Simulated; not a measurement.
Species: Po15+. Configuration: [Xe] 4f14 5d1 (the NIST ground configuration).

All-electron calculation, non-relativistic Kohn-Sham, PBE, spin-polarised, spherical densities, point nucleus; open shells are filled with parallel spins first (spin-orbit coupling, left out, can overturn this in heavy ions); relativity is left out, which matters for an element this heavy. Program: a radial shooting solver on a logarithmic mesh with Libxc functionals.

Energy parts (eV):
| part | energy |
|---|---|
| total | -560787.56 |
| kinetic | 560676.25 |
| electron-nucleus | -1313047.74 |
| Hartree | 201537.56 |
| exchange-correlation | -9953.64 |

Orbitals (lengths in bohr, moments of r in powers of bohr; <r^-3> diverges for s and p1/2; r(90%) holds 90 % of the orbital's charge):
| orbital | occ. | eigenvalue (eV) | <1/r> | <r^-3> | r(90%) | <r^2> |
|---|---|---|---|---|---|---|
| 1s up | 1 | -83376.96 | 83.45 | - | 0.0320 | 0.0004336 |
| 1s down | 1 | -83376.95 | 83.45 | - | 0.0320 | 0.0004336 |
| 2s up | 1 | -14383.28 | 19.70 | - | 0.116 | 0.006708 |
| 2s down | 1 | -14383.07 | 19.70 | - | 0.116 | 0.006708 |
| 2p up | 3 | -13876.20 | 19.74 | 21150 | 0.103 | 0.004939 |
| 2p down | 3 | -13876.04 | 19.74 | 21150 | 0.103 | 0.004939 |
| 3s up | 1 | -3692.314 | 7.687 | - | 0.276 | 0.04105 |
| 3s down | 1 | -3692.223 | 7.687 | - | 0.276 | 0.04105 |
| 3p up | 3 | -3449.732 | 7.646 | 4685 | 0.268 | 0.03764 |
| 3p down | 3 | -3449.641 | 7.646 | 4685 | 0.268 | 0.03764 |
| 3d up | 5 | -2997.351 | 7.586 | 842.7 | 0.242 | 0.02876 |
| 3d down | 5 | -2997.207 | 7.586 | 842.6 | 0.242 | 0.02876 |
| 4s up | 1 | -1064.541 | 3.415 | - | 0.587 | 0.1909 |
| 4s down | 1 | -1064.384 | 3.415 | - | 0.587 | 0.1908 |
| 4p up | 3 | -956.7119 | 3.333 | 1152 | 0.596 | 0.1937 |
| 4p down | 3 | -956.5396 | 3.333 | 1152 | 0.596 | 0.1937 |
| 4d up | 5 | -757.2299 | 3.168 | 186.7 | 0.614 | 0.1978 |
| 4d down | 5 | -757.0164 | 3.168 | 186.7 | 0.614 | 0.1977 |
| 4f up | 7 | -485.0827 | 2.889 | 44.50 | 0.647 | 0.2019 |
| 4f down | 7 | -484.8331 | 2.890 | 44.53 | 0.646 | 0.2016 |
| 5s up | 1 | -405.2932 | 1.588 | - | 1.19 | 0.7997 |
| 5s down | 1 | -403.9052 | 1.590 | - | 1.19 | 0.7988 |
| 5p up | 3 | -364.5458 | 1.513 | 278.9 | 1.24 | 0.8684 |
| 5p down | 3 | -363.1176 | 1.515 | 279.8 | 1.24 | 0.8678 |
| 5d up | 1 | -293.2074 | 1.361 | 40.22 | 1.37 | 1.044 |
| 5d down | 0 | -291.7487 | 1.361 | 40.28 | 1.38 | 1.045 |

The highest occupied level is 5d up at -293.21 eV. The electron density at the nucleus is 4.264e+05 e/bohr^3. For comparison, the ionisation energy in NIST's Atomic Spectra Database is 304 eV (theoretical). In exact Kohn-Sham theory the highest level is minus the ionisation energy; the functional's error, spin-orbit coupling or QED terms that a run lacks, the filling of open shells and the uncertainty of a tabulated value can all part the two. Virial ratio -V/T = 2.00020. The spin density at the nucleus is -1.370 e/bohr^3 (1s -0.036, 2s -0.192, 3s -0.173, 4s 0.127, 5s -1.096). Summed over all electrons, <r^2> = 14.84 bohr^2, which gives a Langevin (diamagnetic) susceptibility term of -11.8 x 10^-6 cm^3/mol. Spin moment in Bohr magnetons: 1.

The calculation behind this took 0.21 s of wall time on one thread (processor not recorded).
